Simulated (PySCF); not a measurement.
## Vertical ionisation of several complexes

Computed with PySCF 2.14.0, PBE0, def2-SVP on the ligands and scalar-relativistic core potentials on the metal (def2; Stuttgart 1997 for actinides; CRENBL for Ra), no spin-orbit coupling, vacuum. One electron is taken off at the relaxed geometry; the lower of the one or two spin states computed is given. Charges are Mulliken's.

```json
{"compound": "RaF2(MeCN)", "state": "singlet", "point group": "C1", "M–first ligand (Å)": "2.314", "ionisation energy (eV)": "9.14", "−ε(HOMO) (eV)": "6.82", "state after": "doublet", "change of charge on M (e)": "0.37", "spin on M after (e)": "0.00"}
{"compound": "PbI2", "state": "singlet", "point group": "C2v", "M–first ligand (Å)": "2.829", "ionisation energy (eV)": "9.05", "−ε(HOMO) (eV)": "7.22", "state after": "doublet", "change of charge on M (e)": "0.19", "spin on M after (e)": "-0.09"}
{"compound": "BiOCl", "state": "singlet", "point group": "Cs", "M–first ligand (Å)": "1.916", "ionisation energy (eV)": "9.57", "−ε(HOMO) (eV)": "7.80", "state after": "doublet", "change of charge on M (e)": "0.43", "spin on M after (e)": "-0.13"}
{"compound": "Ra(OH)2", "state": "singlet", "point group": "C2v", "M–first ligand (Å)": "2.346", "ionisation energy (eV)": "8.06", "−ε(HOMO) (eV)": "6.05", "state after": "doublet", "change of charge on M (e)": "0.39", "spin on M after (e)": "-0.04"}
{"compound": "Ra(ox)", "state": "singlet", "point group": "C2v", "M–first ligand (Å)": "2.393", "ionisation energy (eV)": "7.69", "−ε(HOMO) (eV)": "5.61", "state after": "doublet", "change of charge on M (e)": "0.29", "spin on M after (e)": "0.00"}
```

Problem. What follows for compound YbCl2, state singlet, point group C2v, M–first ligand (Å) 2.484?

Solution. ionisation energy (eV): 9.13, −ε(HOMO) (eV): 6.23, state after: doublet, change of charge on M (e): 0.45, spin on M after (e): 0.57.

One start shape was tried for each compound. Distances are means of the shortest metal–ligand contacts. Open shells may have lower solutions than those found. Ligands: MeCN acetonitrile, ox oxalate. Where the spin on M lies well between 0 and 1 the hole is shared, which such functionals overdo.

Run times: 19 timed runs behind this (inputs of 3 to 9 atoms) needed 0.9 to 38 s of wall time each (median 13 s), on 2 threads of various Arm Neoverse and Intel Xeon processors. The hosts were shared with other jobs, which can slow a run.
